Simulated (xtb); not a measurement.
xtb input (GFN1-xTB):

```bash
xtb mol.xyz --gfn 1 --sp --chrg 0 --uhf 1
```
mol.xyz:
```
17

C      2.60545784    -0.32389595     0.00898594
C      1.16731706    -0.54636411    -0.16292670
C      0.03051308     0.10205545    -0.23793911
C     -0.04679633     1.61253143    -0.13127681
C     -1.28464165    -0.62269484    -0.43552095
C     -2.22238462    -0.52713163     0.77202156
H      2.98214700    -0.81767778     0.90862554
H      3.17496294    -0.71248975    -0.83941602
H      2.83759776     0.74709895     0.09933848
H     -0.54578183     2.02894635    -1.01136302
H      0.93956178     2.06701014    -0.05179449
H     -0.62806338     1.91523548     0.74306488
H     -1.78822594    -0.20442030    -1.31482415
H     -1.07971021    -1.67110399    -0.65549251
H     -2.49762553     0.50583404     0.99081192
H     -1.74692708    -0.94378588     1.66198154
H     -3.14472794    -1.08164914     0.58900438
```

Output:

```
           -------------------------------------------------
          |                Calculation Setup                |
           -------------------------------------------------

           -------------------------------------------------
          |                 G F N 1 - x T B                 |
           -------------------------------------------------

        Reference                      10.1021/acs.jctc.7b00118
      * Hamiltonian:
        H0-scaling (s, p, d)           1.850000    2.250000    2.000000
        zeta-weighting                 0.000000
      * Dispersion:
        s8                             2.400000
        a1                             0.630000
        a2                             5.000000
        s9                             0.000000
      * Repulsion:
        kExp                           1.500000
        rExp                           1.000000
      * Coulomb:
        alpha                          2.000000
        third order                    atomic
        anisotropic                    false
      * Halogen bond correction:
        rad-scale                      1.300000
        damping                        0.440000

          ...................................................
          :                      SETUP                      :
          :.................................................:
          :  # basis functions                  46          :
          :  # atomic orbitals                  46          :
          :  # shells                           34          :
          :  # electrons                        35          :
          :  # halogen bonds                     0          :
          :  max. iterations                   250          :
          :  Hamiltonian                  GFN1-xTB          :
          :  restarted?                      false          :
          :  GBSA solvation                  false          :
          :  PC potential                    false          :
          :  electronic temp.          300.0000000     K    :
          :  accuracy                    1.0000000          :
          :  -> integral cutoff          0.2500000E+02      :
          :  -> integral neglect         0.1000000E-07      :
          :  -> SCF convergence          0.1000000E-05 Eh   :
          :  -> wf. convergence          0.2000000E-04 e    :
          :  Broyden damping             0.4000000          :
          :  net charge                          0          :
          :  unpaired electrons                  1          :
          ...................................................

 iter      E             dE          RMSdq      gap      omega  full diag
   1    -18.7808968 -0.187809E+02  0.818E+00    3.46       0.0  T
   2    -18.8003010 -0.194041E-01  0.497E+00    3.35       1.0  T
   3    -18.8005658 -0.264857E-03  0.522E-01    3.48       1.0  T
   4    -18.8020783 -0.151247E-02  0.138E-01    3.38       1.0  T
   5    -18.8022438 -0.165502E-03  0.113E-02    3.41       2.1  T
   6    -18.8022450 -0.119550E-05  0.201E-03    3.40      12.1  T
   7    -18.8022450 -0.228525E-07  0.502E-04    3.40      48.4  T
   8    -18.8022450 -0.974733E-09  0.629E-05    3.40     385.9  T
   9    -18.8022450 -0.166409E-10  0.821E-06    3.40    2954.3  T

   *** convergence criteria satisfied after 9 iterations ***

         #    Occupation            Energy/Eh            Energy/eV
      -------------------------------------------------------------
         1        2.0000           -0.6516969             -17.7336
       ...           ...                  ...                  ...
        12        2.0000           -0.5137527             -13.9799
        13        2.0000           -0.5080874             -13.8258
        14        2.0000           -0.4939531             -13.4411
        15        2.0000           -0.4723199             -12.8525
        16        2.0000           -0.4694607             -12.7747
        17        2.0000           -0.4091069             -11.1324
        18        1.0000           -0.3391979              -9.2300 (HOMO)
        19                         -0.2141487              -5.8273 (LUMO)
        20                         -0.1380965              -3.7578
        21                         -0.1284021              -3.4940
        22                         -0.1202264              -3.2715
        23                         -0.1030650              -2.8045
       ...                                ...                  ...
        46                          0.7212374              19.6259
      -------------------------------------------------------------
                  HL-Gap            0.1250492 Eh            3.4028 eV
             Fermi-level           -0.3254128 Eh           -8.8549 eV

 SCC (total)                   0 d,  0 h,  0 min,  0.013 sec
 SCC setup                      ...        0 min,  0.000 sec (  0.848%)
 Dispersion                     ...        0 min,  0.000 sec (  0.467%)
 classical contributions        ...        0 min,  0.000 sec (  0.266%)
 integral evaluation            ...        0 min,  0.003 sec ( 24.278%)
 iterations                     ...        0 min,  0.003 sec ( 22.297%)
 molecular gradient             ...        0 min,  0.007 sec ( 50.567%)
 printout                       ...        0 min,  0.000 sec (  1.176%)

         :::::::::::::::::::::::::::::::::::::::::::::::::::::
         ::                     SUMMARY                     ::
         :::::::::::::::::::::::::::::::::::::::::::::::::::::
         :: total energy             -18.517645280107 Eh    ::
         :: gradient norm              0.021837200410 Eh/a0 ::
         :: HOMO-LUMO gap              3.402760943750 eV    ::
         ::.................................................::
         :: SCC energy               -18.802245006497 Eh    ::
         :: -> electrostatic           0.001214870023 Eh    ::
         :: repulsion energy           0.290614056837 Eh    ::
         :: dispersion energy         -0.006014330446 Eh    ::
         :: halogen bond corr.         0.000000000000 Eh    ::
         :: add. restraining           0.000000000000 Eh    ::
         :: total charge              -0.000000000000 e     ::
         :::::::::::::::::::::::::::::::::::::::::::::::::::::

           -------------------------------------------------
          |                Property Printout                |
           -------------------------------------------------

    * Orbital Energies and Occupations

         #    Occupation            Energy/Eh            Energy/eV
      -------------------------------------------------------------
         1        2.0000           -0.6516969             -17.7336
       ...           ...                  ...                  ...
         6        2.0000           -0.5607178             -15.2579
         7        2.0000           -0.5471710             -14.8893
         8        2.0000           -0.5378493             -14.6356
         9        2.0000           -0.5326407             -14.4939
        10        2.0000           -0.5232661             -14.2388
        11        2.0000           -0.5161941             -14.0464
        12        2.0000           -0.5137527             -13.9799
        13        2.0000           -0.5080874             -13.8258
        14        2.0000           -0.4939531             -13.4411
        15        2.0000           -0.4723199             -12.8525
        16        2.0000           -0.4694607             -12.7747
        17        2.0000           -0.4091069             -11.1324
        18        1.0000           -0.3391979              -9.2300 (HOMO)
        19                         -0.2141487              -5.8273 (LUMO)
        20                         -0.1380965              -3.7578
        21                         -0.1284021              -3.4940
        22                         -0.1202264              -3.2715
        23                         -0.1030650              -2.8045
        24                         -0.0822103              -2.2371
        25                         -0.0662863              -1.8037
        26                         -0.0637542              -1.7348
        27                         -0.0611872              -1.6650
        28                         -0.0522435              -1.4216
        29                         -0.0350498              -0.9538
       ...                                ...                  ...
        46                          0.7212374              19.6259
      -------------------------------------------------------------
                  HL-Gap            0.1250492 Eh            3.4028 eV
             Fermi-level           -0.3254128 Eh           -8.8549 eV

  Mulliken/CM5 charges         n(s)   n(p)   n(d)
     1C    -0.05502 -0.19712   0.999  3.056  0.000
     2C    -0.09606 -0.11040   1.175  2.921  0.000
     3C    -0.00487 -0.02453   1.081  2.923  0.000
     4C    -0.07623 -0.22088   1.011  3.065  0.000
     5C    -0.03491 -0.14081   1.027  3.008  0.000
     6C    -0.08237 -0.23267   1.007  3.075  0.000
     7H     0.03484  0.08618   0.965  0.000  0.000
     8H     0.03459  0.08592   0.965  0.000  0.000
     9H     0.04326  0.09454   0.957  0.000  0.000
    10H     0.03373  0.08553   0.966  0.000  0.000
    11H     0.03217  0.08508   0.968  0.000  0.000
    12H     0.03490  0.08712   0.965  0.000  0.000
    13H     0.02564  0.08070   0.974  0.000  0.000
    14H     0.02621  0.08236   0.974  0.000  0.000
    15H     0.02649  0.07849   0.974  0.000  0.000
    16H     0.02894  0.08075   0.971  0.000  0.000
    17H     0.02869  0.07972   0.971  0.000  0.000

Wiberg/Mayer (AO) data.
largest (>0.10) Wiberg bond orders for each atom

 ---------------------------------------------------------------------------
     #   Z sym  total        # sym  WBO       # sym  WBO       # sym  WBO
 ---------------------------------------------------------------------------
     1   6 C    3.997 --     2 C    1.089     8 H    0.967     7 H    0.967
                             9 H    0.941
     2   6 C    3.324 --     3 C    1.969     1 C    1.089
     3   6 C    3.983 --     2 C    1.969     5 C    0.981     4 C    0.957
     4   6 C    3.991 --    11 H    0.984    10 H    0.976    12 H    0.973
                             3 C    0.957
     5   6 C    3.996 --     6 C    1.006     3 C    0.981    14 H    0.979
                            13 H    0.971
     6   6 C    3.996 --     5 C    1.006    16 H    0.988    17 H    0.986
                            15 H    0.986
     7   1 H    1.015 --     1 C    0.967
     8   1 H    1.015 --     1 C    0.967
     9   1 H    1.002 --     1 C    0.941
    10   1 H    1.005 --     4 C    0.976
    11   1 H    1.005 --     4 C    0.984
    12   1 H    1.007 --     4 C    0.973
    13   1 H    1.007 --     5 C    0.971
    14   1 H    1.015 --     5 C    0.979
    15   1 H    1.006 --     6 C    0.986
    16   1 H    1.006 --     6 C    0.988
    17   1 H    1.005 --     6 C    0.986
 ---------------------------------------------------------------------------

Topologies differ in total number of bonds
Writing topology from bond orders to xtbtopo.mol

 dipole moment from electron density (au)
     X       Y       Z
   0.0706   0.3676   0.0379  total (Debye):    0.956

           -------------------------------------------------
          | TOTAL ENERGY              -18.517645280107 Eh   |
          | GRADIENT NORM               0.021837200410 Eh/α |
          | HOMO-LUMO GAP               3.402760943750 eV   |
           -------------------------------------------------

------------------------------------------------------------------------
------------------------------------------------------------------------
 total:
Note: The following floating-point exceptions are signalling: IEEE_DENORMAL
normal termination of xtb
 SCF:
```
